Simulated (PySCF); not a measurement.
Compound: C₄H₅N₂O (doublet state).
SMILES with atom numbers: `[OH:1][CH:2][c:3]1[n:4][cH:5][cH:6][nH:7]1` (hydrogens: H8 on O1; H9 on C2; H10 on C5; H11 on C6; H12 on N7)

Geometry (GFN2-xTB, Å), atoms numbered from 1 in this order:
```xyz
12
C4H5N2O angstrom
O      2.6977   -0.5060   -0.0860
C      1.7491    0.4563   -0.0620
C      0.4117    0.1257   -0.0389
N     -0.0412   -1.1441   -0.0388
C     -1.3800   -1.0582   -0.0139
C     -1.7909    0.2526    0.0022
N     -0.6508    1.0075   -0.0135
H      2.2320   -1.3578   -0.0824
H      2.1245    1.4643   -0.0634
H     -1.9883   -1.9409   -0.0094
H     -2.7675    0.6894    0.0227
H     -0.5952    2.0105   -0.0103
```

The hyperfine couplings belong to this conformer and change with its torsions.

Computed, not measured: UKS B3LYP, pcH-1 on C H N O, non-relativistic, mean-field spin-orbit, GIAO (PySCF 2.14.0). The structure is a single GFN2-xTB conformer in the gas phase; no vibrational or solvent corrections. Couplings are sensitive to structure, and on GFN2-xTB geometries they can be far from those on DFT ones. Stability of the SCF solution: not tested.

(1) Match the computed a_iso(13C) values +52.5, -41.6, -14.8, +11.9 MHz with the sites C2; C3; C5; C6.

(2) The isotropic 14N couplings are +9.2, +5.2 MHz. Assign them to N4; N7.

Answers

(1) 
| site | a_iso (MHz) | ρ(0) (bohr⁻³) | position | distance from C2 (Å) | spin population | largest \|T\| (MHz) |
| --- | --- | --- | --- | --- | --- | --- |
| C2 | +52.5 | +0.0467 | largest spin population | 0.00 | +0.61 | 107.0 |
| C3 | -41.6 | -0.0370 | 1 bond from C2 | 1.38 | -0.14 | 19.4 |
| C5 | -14.8 | -0.0131 | 3 bonds from C2 | 3.48 | -0.05 | 5.5 |
| C6 | +11.9 | +0.0106 | 3 bonds from C2 | 3.55 | +0.19 | 32.3 |

(2) 
```
site  a_iso (MHz)  ρ(0) (bohr⁻³)         position  distance from C2 (Å)  spin population  largest |T| (MHz)
  N4         +9.2        +0.0286  2 bonds from C2                  2.40            +0.22               20.7
  N7         +5.2        +0.0161  2 bonds from C2                  2.46            +0.11               13.0
```

ρ(0) is the spin density at the nucleus and T the dipolar tensor. Largest spin populations (Mulliken): C2 (+0.61), N4 (+0.22), C6 (+0.19) and C3 (-0.14). Three atoms exceed +0.15. The positive populations add up to 1.24 and the negative ones to -0.24, together 2S = 1. The angles at C2 add up to 360.0°, so it is planar; its axial dipolar tensor and the negative coupling of its proton fit spin in a p orbital normal to that plane.

The PySCF run behind this (12 atoms in its input) took 32 s (wall time) on one thread of Arm Neoverse V2, with a peak memory of 0.88 GiB. The host was shared with other jobs.
